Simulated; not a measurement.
# Energy profile

The step: CH₇GaN₂ ([CH3][Ga]([NH2])[NH2]) → CH₄GaN ([CH3][Ga][NH]) + NH₃ (still joined by a long Ga–N bond); bonds formed: N2–H4; bonds broken: N3–H4; bonds weakened to dative contacts: Ga1–N2 (atoms numbered as in the saddle structure below).

Ga1  (-0.409, 0.088, -0.178)
N2  (1.497, -0.565, -0.499)
N3  (-0.432, -0.270, -1.905)
H4  (0.868, -0.598, -1.570)
C5  (-1.026, 0.648, 1.579)
H6  (2.278, 0.078, -0.465)
H7  (1.806, -1.459, -0.141)
H8  (-1.165, -0.190, -2.593)
H9  (-2.069, 0.963, 1.546)
H10  (-0.418, 1.480, 1.939)
H11  (-0.929, -0.176, 2.288)
(Å)

Electronic energies by CCSD(T) at an estimated basis limit (MP2 extrapolated from triple and quadruple zeta, plus CCSD(T) − MP2 in triple zeta), on PBE0-D4/def2-TZVP structures; CH7GaN2, singlet; no counterpoise correction. Computed with an electronic-structure code (basis: def2-TZVPP and def2-QZVPP); correlated methods freeze the cores. Filled d shells of the heavier atoms are correlated. The def2 sets are not built for correlating such inner shells, so the correlated values are less sure here. Extrapolation: Hartree–Fock as exp(−7.88 √X), correlation as X^−2.97.

Task: Give the profile in kcal/mol, counted from the start structure. (An estimate is asked for; the value comes from the calculation.)

Result: By the calculation:
```tsv
point	kcal/mol
start structure	0.00
saddle	51.15
end structure	41.72
separated: CH4GaN (linked as [CH3][Ga][NH]; Ga1, N3, C5, H8, H9, H10, H11; singlet) + NH3 (N2, H4, H6, H7; singlet)	61.91
```

No T1 diagnostic of these runs exceeds 0.021.

For scale, one of the runs: CCSD(T)/def2-TZVPP, 239 basis functions, launched by `dft run in.yaml --threads 4 --pin off --events-out ev --progress --plain --max-ram 9574MiB`. The run took 2.2 min on 4 CPU threads of an Arm Neoverse V2 (shared host), with 4.7 GiB of host memory at its peak.
